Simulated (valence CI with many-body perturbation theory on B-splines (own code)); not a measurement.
# Questions on Ts LXXXVII

Level of theory: configuration interaction combined with many-body perturbation theory (CI+MBPT): three valence electrons over a frozen Dirac-Fock core [Ar] 3d10, a basis of 11 s, 11 p, 10 d, 8 f, 5 g, 2 h functions for each j, with the one-electron correlation potential Σ1 (screened to all orders), the two-electron term Σ2, the three-electron term Σ3, Breit, model QED; selected single and double excitations, second order for the rest, scaled by the run's own slope (own B-spline code, finite nucleus).

The last digits are not significant, and no measured levels were compared; by estimate large intervals hold to a few tenths of a per cent, small ones and those within an open d or f shell to about a per cent. The list stops below the first excitations out of the core. The start configuration was taken from a lighter ion of the sequence.

Levels are named by their leading jj configuration (3d3/2^4 stands for four electrons in 3d with j = 3/2), which in mixed levels can hold well under half, so a name can repeat and another be missing.

Rates and lifetimes use the calculated energies. Strong lines usually hold to 10 to 20 %, long lifetimes can be off by a factor of two.

Q: What is the ground level?

A: (4s^2 4p1/2) J=1/2, composition 100 % 4s2 4p 2P°, g = 0.640.

Q: Where does the other parity begin?

A: At (4s 4p1/2^2) J=1/2, 221.3 eV.

Q: Among levels below 3459.0 eV, which E1 lines absorb most strongly from the ground level?

A: to (4s^2 4d3/2) J=3/2 at 0.7797 nm, f = 1.34; to (4s 4p1/2 4p3/2) J=3/2 at 0.8314 nm, f = 0.759; to (4s 4p1/2 4p3/2) J=1/2 at 0.8297 nm, f = 0.619.

Q: What is the ionisation energy?

A: 8895.3 eV.

Q: How well does LS coupling describe the low levels?

A: Among the lowest 20 levels the leading LS term, summed over configurations, holds 64 % on average. For single configurations the figures are 63 % in LS and 99 % in jj coupling. Terms mix most in the J = 3/2 level at 1813.4 eV, where the leading one holds 34 %.

Cost: the calculation behind this took 67 s of wall time on one thread of Arm Neoverse V1. The host was shared with other jobs, which can slow a run.
